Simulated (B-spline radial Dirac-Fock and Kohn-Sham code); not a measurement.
## 3p3/2 emission of Th²⁺

System: the Th²⁺ ion, [Rn] 5f1 6d1.

Level of theory: independent-particle rates on relativistic LDA orbitals of the hole state (multipoles up to L = 3, Coulomb Auger matrix elements, transition energies from Dirac-Fock); an atomic code on a B-spline grid.

```
 line  multipole  energy (eV)  rate (s⁻¹)  share (%)
M3-M4         E1        560.6    2.34e+11      0.127
M3-M5         E1        719.2    4.74e+12       2.56
M3-N1         E1       2717.4    2.80e+13       15.1
M3-N2         E2       2876.1    9.22e+10     0.0498
M3-N3         E2       3079.9    7.75e+10     0.0419
M3-N4         E1       3334.6    1.37e+13       7.38
   Mγ         E1       3372.3    1.03e+14       55.8
M3-N6         E2       3708.7    2.35e+11      0.127
M3-N7         E2       3718.0    1.39e+12      0.754
M3-O1         E1       3755.2    6.98e+12       3.77
M3-O4         E1       3958.3    2.83e+12       1.53
M3-O5         E1       3965.1    2.18e+13       11.8
M3-P1         E1       4006.7    1.45e+12      0.781
M3-P4         E1       4053.8    3.27e+10     0.0177
M3-P5         E1       4054.1    2.52e+11      0.136
```

The listed lines hold 100.0 % of the radiative rate. The radiative width is 0.122 eV in the length form and 0.121 eV in the velocity form; the two differ because the transition energies are not eigenvalue differences of the potential that gave the orbitals.

Values without a named source are computed, but for edge energies of neutral atoms, which are taken from tables.
